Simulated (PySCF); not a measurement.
C3H11NSi2.
SMILES with atom numbers: `[CH2:1]=[C:2]([CH3:3])[SiH2:4][NH:5][SiH3:6]` (hydrogens: H7, H8 on C1; H9, H10, H11 on C3; H12, H13 on Si4; H14 on N5; H15, H16, H17 on Si6)

Geometry (PBE0-D3(BJ)/def2-SVP, Å), atoms numbered from 1 in this order:
```
atom  x, y, z in Å
C1    -1.4248    0.0611    1.1415
C2    -1.4482    0.1462   -0.1956
C3    -2.6475    0.6349   -0.9550
Si4    0.0827   -0.3511   -1.1683
N5     1.4046   -0.8419   -0.1464
Si6    2.5602    0.1803    0.6586
H7    -0.5390   -0.2991    1.6752
H8    -2.2879    0.3478    1.7556
H9    -3.4790    0.9015   -0.2844
H10   -2.4006    1.5225   -1.5620
H11   -3.0114   -0.1309   -1.6612
H12   -0.2531   -1.4904   -2.0808
H13    0.5116    0.8121   -2.0072
H14    1.4580   -1.8376    0.0491
H15    3.9691   -0.1763    0.3010
H16    2.2750    1.5790    0.2237
H17    2.4489    0.1014    2.1503
```

Method used: PySCF 2.14.0, PBE0-D3(BJ)/def2-SVP geometry optimisation, gas phase.

Masses are those of the commonest isotopes; rigid-rotor values at the optimised geometry. The values belong to one conformer with, in the numbering `[CH2:1]=[C:2]([CH3:3])[SiH2:4][NH:5][SiH3:6]`, C1–C2–Si4–N5 -2°, C2–Si4–N5–Si6 -83°.

Question: Give the principal moments of inertia and the rotational constants in GHz.

Answer: Ia = 112.54, Ib = 444.67, Ic = 507.24 u·Å²; 505379 MHz·u·Å²/I gives 4491, 1137 and 996.3 MHz, that is A = 4.4907, B = 1.1365, C = 0.9963 GHz.

Question: Classify the top.

Answer: A near-prolate asymmetric top. Ray's parameter κ = (2B − A − C)/(A − C) = -0.920; −1 is the prolate and +1 the oblate limit.

Question: What does the inertial defect say?

Answer: Not planar: Δ = Ic − Ia − Ib = -49.97 u·Å². For a rigid frame Δ = −2 Σ m c², so Σ m c² = 24.99 u·Å² lies off the ab plane: 11.74 from hydrogen and 13.25 from heavier atoms. The atom farthest from that plane is 1.74 Å away.

Question: Give the other two planar moments, Paa and Pbb, and the rms extents of the mass along the axes.

Answer: Paa = Σ m a² = (Ib + Ic − Ia)/2 = 419.69 and Pbb = Σ m b² = (Ia + Ic − Ib)/2 = 87.55 u·Å². With the mass M = 117.04 u, the rms extents √(P/M) along a, b and c are 1.89, 0.86, 0.46 Å.

Question: Where do the levels up to J = 5 lie, in MHz?

Answer: Above 0(0,0):
J = 1: 1(0,1) 2133, 1(1,1) 5487, 1(1,0) 5627
J = 2: 2(0,2) 6394, 2(1,2) 9612, 2(1,1) 10033, 2(2,1) 20096, 2(2,0) 20100
J = 3: 3(0,3) 12776, 3(1,3) 15798, 3(1,2) 16639, 3(2,2) 26494, 3(2,1) 26516, 3(3,1) 43618, 3(3,0) 43618
J = 4: 4(0,4) 21264, 4(1,4) 24041, 4(1,3) 25442, 4(2,3) 35022, 4(2,2) 35086, 4(3,2) 52158, 4(3,1) 52158, 4(4,1) 76120, 4(4,0) 76120
J = 5: 5(0,5) 31843, 5(1,5) 34336, 5(1,4) 36437, 5(2,4) 45677, 5(2,3) 45826, 5(3,3) 62836, 5(3,2) 62838, 5(4,2) 86794, 5(4,1) 86794, 5(5,1) 117603, 5(5,0) 117603
The levels of one J sum to (2J + 1)J(J + 1)(A + B + C)/3.

Question: Predict some low-J microwave lines.

Answer: The dipole components are |μa| = 0.41 D, |μb| = 0.15 D, |μc| = 0.80 D. The squared components, which scale the intensities, stand as 0.26 : 0.03 : 1.00 (a : b : c). Some lines, for components of 0.1 D or more:

```
type  branch         J(Ka,Kc)    MHz  lower level (cm⁻¹)
   a       Q  2(1,1) ← 2(1,2)    421               0.321
   b       R  2(0,2) ← 1(1,1)    907               0.183
   a       R  1(0,1) ← 0(0,0)   2133               0.000
   c       Q  2(1,2) ← 2(0,2)   3218               0.213
   c       Q  1(1,1) ← 1(0,1)   3354               0.071
   b       Q  1(1,0) ← 1(0,1)   3494               0.071
   b       Q  2(1,1) ← 2(0,2)   3639               0.213
   a       R  2(1,2) ← 1(1,1)   4125               0.183
   a       R  2(0,2) ← 1(0,1)   4261               0.071
   a       R  2(1,1) ← 1(1,0)   4406               0.188
   b       R  1(1,1) ← 0(0,0)   5487               0.000
   c       R  1(1,0) ← 0(0,0)   5627               0.000
   b       R  2(1,2) ← 1(0,1)   7480               0.071
   c       R  2(1,1) ← 1(0,1)   7900               0.071
   c       Q  2(2,1) ← 2(1,1)  10062               0.335
   b       Q  2(2,0) ← 2(1,1)  10067               0.335
   b       Q  2(2,1) ← 2(1,2)  10483               0.321
   b       R  2(2,1) ← 1(1,0)  14468               0.188
   c       R  2(2,0) ← 1(1,0)  14473               0.188
   c       R  2(2,1) ← 1(1,1)  14609               0.183
   b       R  2(2,0) ← 1(1,1)  14613               0.183
```

No frequency check. Zero-point vibration and centrifugal distortion are left out. A rigid rotor knows nothing of internal rotation, which can split or shift real lines. Quadrupole hyperfine structure (14N) is left out.

Hardware: Arm Neoverse V1, one thread, no GPU, on a shared host. Cost: 2.8 min of wall time. These figures are those of the optimisation.
